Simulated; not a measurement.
Basis-set series for CH8OSi2 (`[SiH3]CO[SiH3]`). Charge 0, multiplicity 1. All single points use the PBE0-D4/def2-TZVP geometry. It is one conformer, not always the lowest.

| functional | basis | functions | energy (Eh) | HOMO (eV) | LUMO (eV) |
| --- | --- | --- | --- | --- | --- |
| PBE0-D4 | def2-SVP | 104 | -696.48185 | -8.23 | 0.52 |
| PBE0-D4 | def2-TZVPP | 258 | -696.82695 | -8.34 | 0.04 |
| ωB97M-V | def2-SVP | 104 | -696.74569 | -10.56 | 2.41 |
| ωB97M-V | def2-TZVPP | 258 | -697.09816 | -10.67 | 1.70 |

Problem. Give the rows for def2-QZVPP. (An estimate is asked.)

Solution. The program gave:
```tsv
functional	basis	functions	energy (Eh)	HOMO (eV)	LUMO (eV)
PBE0-D4	def2-QZVPP	494	-696.85402	-8.37	-0.10
ωB97M-V	def2-QZVPP	494	-697.12331	-10.68	1.35
```

Positive LUMOs are unbound and depend on the basis.

Wall times of runs on this molecule (12 atoms): PBE0-D4/def2-SVP single point, 0.75 s; PBE0-D4/def2-TZVP vibrational analysis, 1.8 min. They ran on 4 threads of Arm Neoverse V2. The hosts were shared, so the times are rough. The program was a development build.
